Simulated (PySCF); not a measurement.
## Po⁶⁷⁺ (polonium, charge +67) across methods

[Ne] 3s2 3p5, 2P determinant. Computed with PySCF 2.14 in an uncontracted even-tempered set (16 s from 20 bohr⁻², ratio 2.5; 10 p from 26 bohr⁻², ratio 2.5; 4 d from 110 bohr⁻², ratio 2.7; 4 f from 160 bohr⁻², ratio 2.7), with the non-relativistic Hamiltonian (point nucleus).

```json
{"method": "LDA", "E (hartree)": "-15502.10", "mean ε 3s β (eV)": "-7883.4", "mean ε 3p α (eV)": "-7723.4", "mean ε 3p β (eV)": "-7711.6", "Σ⟨r²⟩ (bohr²)": "0.2751", "⟨S²⟩": "0.750"}
{"method": "M06", "E (hartree)": "-15511.94", "mean ε 3s β (eV)": "-7909.8", "mean ε 3p α (eV)": "-7745.3", "mean ε 3p β (eV)": "-7731.6", "Σ⟨r²⟩ (bohr²)": "0.2750", "⟨S²⟩": "0.750"}
{"method": "r2SCANh", "E (hartree)": "-15512.13", "mean ε 3s β (eV)": "-7902.4", "mean ε 3p α (eV)": "-7738.4", "mean ε 3p β (eV)": "-7724.9", "Σ⟨r²⟩ (bohr²)": "0.2751", "⟨S²⟩": "0.750"}
{"method": "r2SCAN", "E (hartree)": "-15512.12", "mean ε 3s β (eV)": "-7895.2", "mean ε 3p α (eV)": "-7732.2", "mean ε 3p β (eV)": "-7718.8", "Σ⟨r²⟩ (bohr²)": "0.2751", "⟨S²⟩": "0.750"}
{"method": "PBE", "E (hartree)": "-15511.62", "mean ε 3s β (eV)": "-7887.1", "mean ε 3p α (eV)": "-7726.0", "mean ε 3p β (eV)": "-7714.3", "Σ⟨r²⟩ (bohr²)": "0.2750", "⟨S²⟩": "0.750"}
{"method": "PBE0", "E (hartree)": "-15511.76", "mean ε 3s β (eV)": "-7907.4", "mean ε 3p α (eV)": "-7743.2", "mean ε 3p β (eV)": "-7730.8", "Σ⟨r²⟩ (bohr²)": "0.2750", "⟨S²⟩": "0.750"}
{"method": "UHF", "E (hartree)": "-15511.37178", "mean ε 3s β (eV)": "-7966.1", "mean ε 3p α (eV)": "-7792.7", "mean ε 3p β (eV)": "-7778.2", "Σ⟨r²⟩ (bohr²)": "0.2751", "⟨S²⟩": "0.750"}
```

A non-relativistic calculation at this Z misses sizeable relativistic shifts. Spin-orbit coupling, absent here, splits the open shell strongly.
